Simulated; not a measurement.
Polarisability of the krypton ion Kr+, [Ar] 3d10 4s2 4p5, at imaginary frequency. Method: non-relativistic Kohn-Sham, LDA (Slater exchange, Perdew-Wang correlation), spin-unpolarised, spherical densities, point nucleus; computed with a radial shooting solver on a logarithmic mesh with Libxc functionals. Response by self-consistent Sternheimer equations with the Hartree and adiabatic LDA kernel.

| w (hartree) | alpha1(iw) (bohr^3) |
|---|---|
| 0.00266 | 11.02 |
| 0.0143 | 11.01 |
| 0.0360 | 10.99 |
| 0.0697 | 10.91 |
| 0.118 | 10.71 |
| 0.186 | 10.29 |
| 0.280 | 9.512 |
| 0.413 | 8.247 |
| 0.605 | 6.506 |
| 0.892 | 4.535 |
| 1.35 | 2.740 |
| 2.12 | 1.430 |
| 3.59 | 0.6487 |
| 6.94 | 0.2486 |
| 17.5 | 0.06146 |

Static values: alpha1 = 11.02 bohr^3 (1.633 angstrom^3; uncoupled 17.30). C6 = 68.28, triple-dipole C9 = 547.6 atomic units. One-pole (London) frequency 4 C6 / (3 alpha1^2) = 0.750 hartree, against 0.724 for minus the highest occupied eigenvalue. The dipole shielding factor is 0.972, as the force sum rule N/Z = 0.972 demands.

Time and hardware: the run behind this needed 1.4 s (wall time) on one thread (processor not recorded).
